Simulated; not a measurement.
Trend from Ac4+ to Lr4+: ionisation energy by Delta-SCF between NIST ground configurations, and size. Method: scalar-relativistic Kohn-Sham, BLYP, spin-unpolarised, spherical densities, finite nucleus; Fermi nuclear charge, rms radius of each element as measured or else 0.836 A^(1/3) + 0.57 fm; computed with a radial shooting solver on a logarithmic mesh with Libxc functionals.

| species | configuration | configuration of the ion | IE (eV) | NIST (eV) | kind | -e(HOMO) (eV) | outermost | <r> outermost (bohr) | r at 0.001 e/bohr^3 (bohr) |
|---|---|---|---|---|---|---|---|---|---|
| Ac4+ | [Hg] 6p5 | [Hg] 6p4 | 58.106 | 55 | theory | 52.306 (6p) | 6p | 1.87 | 3.54 |
| Th4+ | [Rn] | [Hg] 6p5 | 60.795 | 58 | theory | 54.825 (6p) | 6p | 1.81 | 3.51 |
| Pa4+ | [Rn] 5f1 | [Rn] | 45.221 | 44.3 | theory | 37.750 (5f) | 6p | 1.77 | 3.48 |
| U4+ | [Rn] 5f2 | [Rn] 5f1 | 47.192 | 46 | theory | 39.554 (5f) | 6p | 1.73 | 3.44 |
| Np4+ | [Rn] 5f3 | [Rn] 5f2 | 49.061 | 48 | theory | 41.256 (5f) | 6p | 1.70 | 3.41 |
| Pu4+ | [Rn] 5f4 | [Rn] 5f3 | 50.846 | 49 | theory | 42.874 (5f) | 6p | 1.66 | 3.37 |
| Am4+ | [Rn] 5f5 | [Rn] 5f4 | 52.556 | 50 | theory | 44.420 (5f) | 6p | 1.63 | 3.33 |
| Cm4+ | [Rn] 5f6 | [Rn] 5f5 | 54.199 | 51 | theory | 45.901 (5f) | 6p | 1.61 | 3.30 |
| Bk4+ | [Rn] 5f7 | [Rn] 5f6 | 55.783 | 56 | theory | 47.326 (5f) | 6p | 1.58 | 3.27 |
| Cf4+ | [Rn] 5f8 | [Rn] 5f7 | 57.313 | 52 | theory | 48.699 (5f) | 6p | 1.55 | 3.23 |
| Es4+ | [Rn] 5f9 | [Rn] 5f8 | 58.793 | 54 | theory | 50.024 (5f) | 6p | 1.53 | 3.20 |
| Fm4+ | [Rn] 5f10 | [Rn] 5f9 | 60.226 | 55 | theory | 51.305 (5f) | 6p | 1.51 | 3.17 |
| Md4+ | [Rn] 5f11 | [Rn] 5f10 | 61.616 | 54 | theory | 52.544 (5f) | 6p | 1.49 | 3.14 |
| No4+ | [Rn] 5f12 | [Rn] 5f11 | 62.964 | 60 | theory | 53.744 (5f) | 6p | 1.47 | 3.11 |
| Lr4+ | [Rn] 5f13 | [Rn] 5f12 | 64.273 | 56 | theory | 54.907 (5f) | 6p | 1.45 | 3.08 |

Reference values: NIST Atomic Spectra Database (exp. = measured, semi-emp. = semi-empirical, theory = theoretical value adopted there). Spin polarisation and multiplet splitting are left out, so open shells lie too high by an amount that depends on their filling. Spin-orbit splitting is averaged out at the scalar-relativistic level.

Beside tabulated values, note that spin-unpolarised runs miss the spin-polarisation part of the exchange energy of open shells, and scalar-relativistic runs lack spin-orbit coupling.

Timing: 30 timed runs behind this needed 0.16 to 0.18 s of wall time each (median 0.17 s), on one thread (processor not recorded).
